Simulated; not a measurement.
Program: an electronic-structure code. Geometries: PBE0-D4/def2-TZVP. ΔE: electronic, gas phase. CBS: MP2 limit from def2 TZ/QZ plus the TZ coupled-cluster correction, frozen cores. No spin–orbit coupling; open shells (•) take unrestricted orbitals. For Ga outer-core shells are correlated without core-valence functions, which leaves a few kJ/mol of doubt a bond. Scalar relativity is left out up to krypton. One conformer a species, not always the lowest.

Consider the homolysis of the Ga–N bond: `C[N](C)[Ga]([OH])[F]` → `[OH][Ga][F]`• + `C[N]C`•.

| species | CCSD(T)/CBS(def2) energy (Eh) |
| --- | --- |
| `C[N](C)[Ga]([OH])[F]` | -2234.01274 |
| `[OH][Ga][F]`• | -2099.53876 |
| `C[N]C`• | -134.33941 |

(1) Work out ΔE.

Largest T1 diagnostic among the species: 0.018.

## Answers

(1) ΔE = (-2099.53876) + (-134.33941) − (-2234.01274) = 0.13457 Eh = +3.66 eV.

From PBE to PBE0 (25 % exact exchange), in def2-TZVPP and without D4, ΔE moves by +0.10 eV. The D4 term adds +0.19 eV with B3LYP and +0.10 eV with PBE0; it sums over pairs of atoms, weighted by their polarisabilities, and B3LYP, whose exchange is more repulsive, gets the larger term. In def2-TZVPP, CCSD(T) changes the Hartree–Fock value by +1.29 eV (the triples alone add +0.09 eV) and MP2 changes it by +1.59 eV; breaking electron pairs costs correlation energy, which Hartree–Fock lacks.

B3LYP here is the variant with VWN-RPA as its local correlation; programs differ in this.

Wall-clock times of runs on species here (4 to 13 atoms): PBE0-D4/def2-TZVPP single point (3 runs), 1.5 to 2.2 s each on 2 threads, plus one NVIDIA H100 GPU for one of the runs; PBE0-D4/def2-TZVP vibrational analysis (2 runs), 24 to 62 s each on 2 threads. The processor was AMD EPYC 7R13 (where recorded). Some hosts and some GPUs were shared, and the program was a development build.
